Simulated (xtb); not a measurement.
xtb input (GFN2-xTB):

```bash
xtb mol.xyz --gfn 2 --sp --chrg -1 --uhf 1
```
mol.xyz:
```
2

K     -0.00000000    -0.00000000    -2.27610594
I      0.00000000     0.00000000     0.81596251
```

Output:

```
-----------------------------------------------------------
     |                   =====================                   |
     |                           x T B                           |
     |                   =====================                   |
     |                         S. Grimme                         |
     |          Mulliken Center for Theoretical Chemistry        |
     |                    University of Bonn                     |
      -----------------------------------------------------------

   xtb is free software: you can redistribute it and/or modify it under
   the terms of the GNU Lesser General Public License as published by
   the Free Software Foundation, either version 3 of the License, or
   (at your option) any later version.

   xtb is distributed in the hope that it will be useful,
   but WITHOUT ANY WARRANTY; without even the implied warranty of
   MERCHANTABILITY or FITNESS FOR A PARTICULAR PURPOSE.  See the
   GNU Lesser General Public License for more details.

   Cite this work as:
   * C. Bannwarth, E. Caldeweyher, S. Ehlert, A. Hansen, P. Pracht,
     J. Seibert, S. Spicher, S. Grimme, WIREs Comput. Mol. Sci., 2020, 11,
     e01493. DOI: 10.1002/wcms.1493

   for GFN2-xTB:
   * C. Bannwarth, S. Ehlert and S. Grimme., J. Chem. Theory Comput., 2019,
     15, 1652-1671. DOI: 10.1021/acs.jctc.8b01176
   for GFN1-xTB:
   * S. Grimme, C. Bannwarth, P. Shushkov, J. Chem. Theory Comput., 2017,
     13, 1989-2009. DOI: 10.1021/acs.jctc.7b00118
   for GFN0-xTB:
   * P. Pracht, E. Caldeweyher, S. Ehlert, S. Grimme, ChemRxiv, 2019, preprint.
     DOI: 10.26434/chemrxiv.8326202.v1
   for GFN-FF:
   * S. Spicher and S. Grimme, Angew. Chem. Int. Ed., 2020, 59, 15665-15673.
     DOI: 10.1002/anie.202004239

   for ALPB and GBSA implicit solvation:
   * S. Ehlert, M. Stahn, S. Spicher, S. Grimme, J. Chem. Theory Comput.,
     2021, 17, 4250-4261. DOI: 10.1021/acs.jctc.1c00471

   for ddCOSMO and CPCM-X implicit solvation:
   * M. Stahn, S. Ehlert, S. Grimme, J. Phys. Chem. A,
     2023, XX, XXXX-XXXX. DOI: 10.1021/acs.jpca.3c04382

   for DFT-D4:
   * E. Caldeweyher, C. Bannwarth and S. Grimme, J. Chem. Phys., 2017,
     147, 034112. DOI: 10.1063/1.4993215
   * E. Caldeweyher, S. Ehlert, A. Hansen, H. Neugebauer, S. Spicher,
     C. Bannwarth and S. Grimme, J. Chem. Phys., 2019, 150, 154122.
     DOI: 10.1063/1.5090222
   * E. Caldeweyher, J.-M. Mewes, S. Ehlert and S. Grimme, Phys. Chem. Chem. Phys.
     2020, 22, 8499-8512. DOI: 10.1039/D0CP00502A

   for sTDA-xTB:
   * S. Grimme and C. Bannwarth, J. Chem. Phys., 2016, 145, 054103.
     DOI: 10.1063/1.4959605

   in the mass-spec context:
   * V. Asgeirsson, C. Bauer and S. Grimme, Chem. Sci., 2017, 8, 4879.
     DOI: 10.1039/c7sc00601b
   * J. Koopman and S. Grimme, ACS Omega 2019, 4, 12, 15120-15133.
     DOI: 10.1021/acsomega.9b02011

   for metadynamics refer to:
   * S. Grimme, J. Chem. Theory Comput., 2019, 155, 2847-2862
     DOI: 10.1021/acs.jctc.9b00143

   for SPH calculations refer to:
   * S. Spicher and S. Grimme, J. Chem. Theory Comput., 2021, 17, 1701-1714
     DOI: 10.1021/acs.jctc.0c01306

   for ONIOM refer to:
   * C. Plett, A. Katbashev, S. Ehlert, S. Grimme, M. Bursch,
     Phys. Chem. Chem. Phys., 2023, 25, 17860-17868. DOI: 10.1039/D3CP02178E

   for DIPRO refer to:
   * J. Kohn, N. Gildemeister, S. Grimme, D. Fazzi, A. Hansen,
     J. Chem. Phys., 2023, just accepted.

   for PTB refer to:
   * S. Grimme, M. Mueller, A. Hansen, J. Chem. Phys., 2023, 158, 124111.
     DOI: 10.1063/5.0137838

   with help from (in alphabetical order)
   P. Atkinson, C. Bannwarth, F. Bohle, G. Brandenburg, E. Caldeweyher
   M. Checinski, S. Dohm, S. Ehlert, S. Ehrlich, I. Gerasimov, C. Hölzer
   A. Katbashev, J. Kohn, J. Koopman, C. Lavigne, S. Lehtola, F. März, M. Müller,
   F. Musil, H. Neugebauer, J. Pisarek, C. Plett, P. Pracht, F. Pultar,
   J. Seibert, P. Shushkov, S. Spicher, M. Stahn, M. Steiner, T. Strunk,
   J. Stückrath, T. Rose, and J. Unsleber

   ID    Z sym.   atoms
    1   19 K      1
    2   53 I      2

           -------------------------------------------------
          |                Calculation Setup                |
           -------------------------------------------------

           -------------------------------------------------
          |                 G F N 2 - x T B                 |
           -------------------------------------------------

        Reference                      10.1021/acs.jctc.8b01176
      * Hamiltonian:
        H0-scaling (s, p, d)           1.850000    2.230000    2.230000
        zeta-weighting                 0.500000
      * Dispersion:
        s8                             2.700000
        a1                             0.520000
        a2                             5.000000
        s9                             5.000000
      * Repulsion:
        kExp                           1.500000    1.000000
        rExp                           1.000000
      * Coulomb:
        alpha                          2.000000
        third order                    shell-resolved
        anisotropic                    true
        a3                             3.000000
        a5                             4.000000
        cn-shift                       1.200000
        cn-exp                         4.000000
        max-rad                        5.000000

          ...................................................
          :                      SETUP                      :
          :.................................................:
          :  # basis functions                  14          :
          :  # atomic orbitals                  13          :
          :  # shells                            5          :
          :  # electrons                         9          :
          :  max. iterations                   250          :
          :  Hamiltonian                  GFN2-xTB          :
          :  restarted?                      false          :
          :  GBSA solvation                  false          :
          :  PC potential                    false          :
          :  electronic temp.          300.0000000     K    :
          :  accuracy                    1.0000000          :
          :  -> integral cutoff          0.2500000E+02      :
          :  -> integral neglect         0.1000000E-07      :
          :  -> SCF convergence          0.1000000E-05 Eh   :
          :  -> wf. convergence          0.1000000E-03 e    :
          :  Broyden damping             0.4000000          :
          :  net charge                         -1          :
          :  unpaired electrons                  1          :
          ...................................................

 iter      E             dE          RMSdq      gap      omega  full diag
   1     -1.9490228 -0.194902E+01  0.886E+01    1.03       0.0  T
   2     -4.1989433 -0.224992E+01  0.642E+01    0.93       1.0  T
   3     -4.2159468 -0.170036E-01  0.351E+01    3.01       1.0  T
   4     -4.2244112 -0.846438E-02  0.101E+01    3.43       1.0  T
   5     -4.2256867 -0.127546E-02  0.620E+00    3.44       1.0  T
   6     -4.2258203 -0.133615E-03  0.282E+00    3.36       1.0  T
   7     -4.2258647 -0.443569E-04  0.260E-01    3.26       1.0  T
   8     -4.2258650 -0.334445E-06  0.180E-01    3.26       1.0  T
   9     -4.2258652 -0.242951E-06  0.136E-02    3.27       5.2  T
  10     -4.2258652 -0.991512E-09  0.136E-03    3.27      52.0  T
  11     -4.2258652 -0.484999E-10  0.245E-04    3.27     288.3  T
  12     -4.2258652 -0.734168E-11  0.597E-04    3.27     118.4  T

   *** convergence criteria satisfied after 12 iterations ***

         #    Occupation            Energy/Eh            Energy/eV
      -------------------------------------------------------------
         1        2.0000           -0.4159701             -11.3191
         2        2.0000           -0.1512847              -4.1167
         3        2.0000           -0.1494859              -4.0677
         4        2.0000           -0.1494859              -4.0677
         5        1.0000            0.0022184               0.0604 (HOMO)
         6                          0.1224192               3.3312 (LUMO)
         7                          0.1224192               3.3312
         8                          0.3901934              10.6177
         9                          0.3901934              10.6177
        10                          0.3905920              10.6285
       ...                                ...                  ...
        13                          0.4284975              11.6600
      -------------------------------------------------------------
                  HL-Gap            0.1202008 Eh            3.2708 eV
             Fermi-level           -0.0056575 Eh           -0.1539 eV

 SCC (total)                   0 d,  0 h,  0 min,  0.002 sec
 SCC setup                      ...        0 min,  0.000 sec (  3.941%)
 Dispersion                     ...        0 min,  0.000 sec (  1.121%)
 classical contributions        ...        0 min,  0.000 sec (  0.834%)
 integral evaluation            ...        0 min,  0.000 sec ( 14.020%)
 iterations                     ...        0 min,  0.001 sec ( 60.657%)
 molecular gradient             ...        0 min,  0.000 sec ( 12.523%)
 printout                       ...        0 min,  0.000 sec (  6.123%)

         :::::::::::::::::::::::::::::::::::::::::::::::::::::
         ::                     SUMMARY                     ::
         :::::::::::::::::::::::::::::::::::::::::::::::::::::
         :: total energy              -4.220165191222 Eh    ::
         :: gradient norm              0.033932222815 Eh/a0 ::
         :: HOMO-LUMO gap              3.270830619382 eV    ::
         ::.................................................::
         :: SCC energy                -4.225865228816 Eh    ::
         :: -> isotropic ES            0.162051435208 Eh    ::
         :: -> anisotropic ES         -0.012128549476 Eh    ::
         :: -> anisotropic XC         -0.004622532492 Eh    ::
         :: -> dispersion             -0.000589450513 Eh    ::
         :: repulsion energy           0.005700037594 Eh    ::
         :: add. restraining           0.000000000000 Eh    ::
         :: total charge              -1.000000000000 e     ::
         :::::::::::::::::::::::::::::::::::::::::::::::::::::

           -------------------------------------------------
          |                Property Printout                |
           -------------------------------------------------

    * Orbital Energies and Occupations

         #    Occupation            Energy/Eh            Energy/eV
      -------------------------------------------------------------
         1        2.0000           -0.4159701             -11.3191
         2        2.0000           -0.1512847              -4.1167
         3        2.0000           -0.1494859              -4.0677
         4        2.0000           -0.1494859              -4.0677
         5        1.0000            0.0022184               0.0604 (HOMO)
         6                          0.1224192               3.3312 (LUMO)
         7                          0.1224192               3.3312
         8                          0.3901934              10.6177
         9                          0.3901934              10.6177
        10                          0.3905920              10.6285
        11                          0.3921916              10.6721
        12                          0.3921916              10.6721
        13                          0.4284975              11.6600
      -------------------------------------------------------------
                  HL-Gap            0.1202008 Eh            3.2708 eV
             Fermi-level           -0.0056575 Eh           -0.1539 eV
Note: The following floating-point exceptions are signalling: IEEE_UNDERFLOW_FLAG IEEE_DENORMAL
normal termination of xtb

     #   Z          covCN         q      C6AA      α(0)
     1  19 K        0.731    -0.043   232.698    54.206
     2  53 I        0.731    -0.957   449.899    36.619

 Mol. C6AA /au·bohr⁶  :       1210.394306
 Mol. C8AA /au·bohr⁸  :     155645.503434
 Mol. α(0) /au        :         90.825076

Wiberg/Mayer (AO) data.
largest (>0.10) Wiberg bond orders for each atom

 ---------------------------------------------------------------------------
     #   Z sym  total        # sym  WBO       # sym  WBO       # sym  WBO
 ---------------------------------------------------------------------------
     1  19 K    0.082
     2  53 I    0.082
 ---------------------------------------------------------------------------

molecular dipole:
                 x           y           z       tot (Debye)
 q only:        0.000       0.000      -1.293
   full:       -0.000       0.000       0.889       2.260
molecular quadrupole (traceless):
                xx          xy          yy          xz          yz          zz
 q only:        1.532       0.000       1.532       0.000       0.000      -3.064
  q+dip:       10.709       0.000      10.709       0.000      -0.000     -21.418
   full:       10.970       0.000      10.970       0.000      -0.000     -21.940

           -------------------------------------------------
          | TOTAL ENERGY               -4.220165191222 Eh   |
          | GRADIENT NORM               0.033932222815 Eh/α |
          | HOMO-LUMO GAP               3.270830619382 eV   |
           -------------------------------------------------

------------------------------------------------------------------------
------------------------------------------------------------------------
 total:
 SCF:
```
